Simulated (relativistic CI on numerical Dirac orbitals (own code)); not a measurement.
# Electric-dipole lines of Db XXVIII

Calculated at this level of theory: Dirac-Coulomb-Breit CI, KLI orbitals optimised for each configuration, model QED (radiative potential, 1s self-energy scaled to tabulated hydrogen-like ionisation energies), unscaled Slater integrals (own radial code, finite nucleus).

CI space (outside the closed core [Kr] 4d10 4f14): 5s²5p⁶5d¹⁰, 5s²5p⁶5d⁹5f, 5s²5p⁶5d⁹6s, 5s²5p⁶5d⁹5g, 5s²5p⁵5d¹⁰5f, 5s²5p⁶5d⁹6p, 5s²5p⁵5d¹⁰5g, 5s5p⁶5d¹⁰5f, 5s²5p⁶5d⁹6d, 5s²5p⁵5d¹⁰6s, 5s²5p⁶5d⁹7s, 5s²5p⁶5d⁹6f, 5s5p⁶5d¹⁰5g, 5s²5p⁵5d¹⁰6p, 5s²5p⁶5d⁹7p, 5s²5p⁶5d⁹6g, 5s²5p⁶5d⁹7d, 5p⁶5d¹⁰5f², 5p⁶5d⁹5f³, 5p⁶5d⁹5f²6s, 5p⁶5d⁹5f²5g, 5p⁵5d¹⁰5f³, 5p⁶5d⁹5f²6p, 5p⁵5d¹⁰5f²5g. Double excitations out of closed p, d and f shells are left out; levels of such configurations are missing from the list, as are those of other unlisted configurations, and high levels can miss mixing partners. These lack a partner that the ground configuration has and come out too high: 5s²5p⁶5d⁹6d, 5s²5p⁵5d¹⁰6s, 5s²5p⁶5d⁹7s, 5s²5p⁶5d⁹6f, 5s²5p⁵5d¹⁰6p.

| λ vac (nm) | Lower | Upper | A (s⁻¹) | log gf | S velocity/length |
| --- | --- | --- | --- | --- | --- |
| 4.1107 | 5s²5p⁶5d⁹5f ¹H°5 [20] | 5s²5p⁵5d¹⁰5f ³G4 [131] | 3.00e+12 | 0.84 | 0.97 |
| 5.0057 | 5s²5p⁶5d¹⁰ ¹S0 [1] | 5s²5p⁶5d⁹6p ³D°1 [29] | 2.56e+12 | 0.46 | 0.76 |
| 5.4723 | 5s²5p⁶5d¹⁰ ¹S0 [1] | 5s²5p⁶5d⁹5f ¹P°1 [27] | 7.78e+12 | 1.02 | 0.63 |
| 6.6337 | 5s²5p⁶5d⁹5f ³D°2 [5] | 5s²5p⁶5d⁹5g ³F2 [65] | 1.15e+12 | 0.58 | 0.79 |
| 6.6983 | 5s²5p⁶5d⁹5f ¹D°2 [9] | 5s²5p⁵5d¹⁰5f ³D3 [68] | 9.24e+11 | 0.64 | 0.79 |
| 6.7222 | 5s²5p⁶5d⁹5f ³F°3 [6] | 5s²5p⁶5d⁹5g ³G3 [62] | 8.59e+11 | 0.61 | 0.81 |
| 6.7778 | 5s²5p⁶5d⁹5f ³F°3 [6] | 5s²5p⁶5d⁹5g ³G4 [60] | 6.07e+11 | 0.58 | 0.89 |
| 6.8039 | 5s²5p⁶5d⁹5f ³F°4 [10] | 5s²5p⁵5d¹⁰5f ³F4 [67] | 7.62e+11 | 0.68 | 0.80 |
| 6.8966 | 5s²5p⁶5d⁹5f ³H°4 [16] | 5s²5p⁶5d⁹5g ³I5 [75] | 1.15e+12 | 0.96 | 0.98 |
| 6.9016 | 5s²5p⁶5d⁹5f ³F°4 [10] | 5s²5p⁵5d¹⁰5f ³G5 [64] | 6.68e+11 | 0.72 | 0.85 |
| 6.9037 | 5s²5p⁶5d⁹5f ³G°4 [7] | 5s²5p⁶5d⁹5g ¹H5 [56] | 8.56e+11 | 0.83 | 0.96 |
| 6.9136 | 5s²5p⁶5d⁹5f ³H°5 [4] | 5s²5p⁶5d⁹5g ³I6 [51] | 1.13e+12 | 1.02 | 0.99 |
| 6.9765 | 5s²5p⁶5d⁹6s ³D3 [11] | 5s²5p⁵5d¹⁰6s ³P°2 [61] | 1.29e+12 | 0.67 | 0.84 |
| 7.0860 | 5s²5p⁶5d⁹5f ³G°4 [22] | 5s²5p⁶5d⁹5g ³H5 [83] | 1.08e+12 | 0.95 | 0.92 |
| 7.0932 | 5s²5p⁶5d⁹5f ³H°6 [8] | 5s²5p⁶5d⁹5g ³I7 [49] | 1.09e+12 | 1.09 | 1.00 |
| 7.1122 | 5s²5p⁶5d⁹5f ¹H°5 [20] | 5s²5p⁶5d⁹5g ¹I6 [78] | 1.11e+12 | 1.04 | 0.97 |
| 7.1182 | 5s²5p⁶5d⁹5f ³G°5 [12] | 5s²5p⁶5d⁹5g ³H6 [57] | 1.00e+12 | 1.00 | 0.95 |
| 7.1325 | 5s²5p⁶5d⁹5f ³H°5 [4] | 5s²5p⁵5d¹⁰5f ³G4 [45] | 5.31e+11 | 0.56 | 0.97 |
| 7.2228 | 5s²5p⁶5d⁹5f ³H°6 [8] | 5s²5p⁵5d¹⁰5f ³G5 [47] | 4.59e+11 | 0.60 | 1.00 |
| 12.710 | 5s²5p⁶5d⁹6s ³D3 [11] | 5s²5p⁶5d⁹6p ³F°4 [30] | 2.50e+11 | 0.74 | 1.06 |

Terms are leading LS components. Brackets give the number of a level in order of energy, since labels repeat. The list gives strong lines, with weight on those to low levels, among the lowest 195 of 4126 levels, so that lines to higher ones, which can be the strongest, are missing. Levels whose partners in the same complex of configurations lie outside the list can be far off, and so can their lines. Rates are taken at the computed energies, electric ones in the length gauge. A velocity-to-length ratio far from 1 marks an uncertain rate.

At this charge energies of transitions that change n are usually good to better than 1 %, and those within a shell (Δn = 0) to a few per cent.

LS names give the leading component of a level, which can be under half, so a name can repeat, a term be missing and a line seem to break the LS rules.

Run time: the calculation behind this took 4.1 s on one thread of AMD EPYC 9R45 (Zen 5). The host was shared with other jobs.
